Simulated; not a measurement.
Species: the protactinium ion Pa5+. Configuration: [Rn] (the NIST ground configuration). Method: non-relativistic Kohn-Sham, r2SCAN, spin-polarised, spherical densities, point nucleus; meta-GGA in the generalised Kohn-Sham scheme; relativity is left out, which matters for an element this heavy; computed with a radial shooting solver on a logarithmic mesh with Libxc functionals.

Unscreened Slater integrals over Kohn-Sham orbitals (hartree). They are taken over the spin-up orbitals.

integral      value
F0(6p,6p)   0.50804
F2(6p,6p)   0.28197
F0(6p,6s)   0.52774
G1(6p,6s)   0.36704
F0(6p,5d)   0.61501
F2(6p,5d)   0.20716
G1(6p,5d)  0.055858
G3(6p,5d)  0.056055
F0(6s,6s)   0.55101
F0(6s,5d)   0.65811
G2(6s,5d)  0.076001
F0(5d,5d)    1.0087
F2(5d,5d)   0.53760
F4(5d,5d)   0.36716

The calculation behind this took 0.19 s on one thread (processor not recorded).
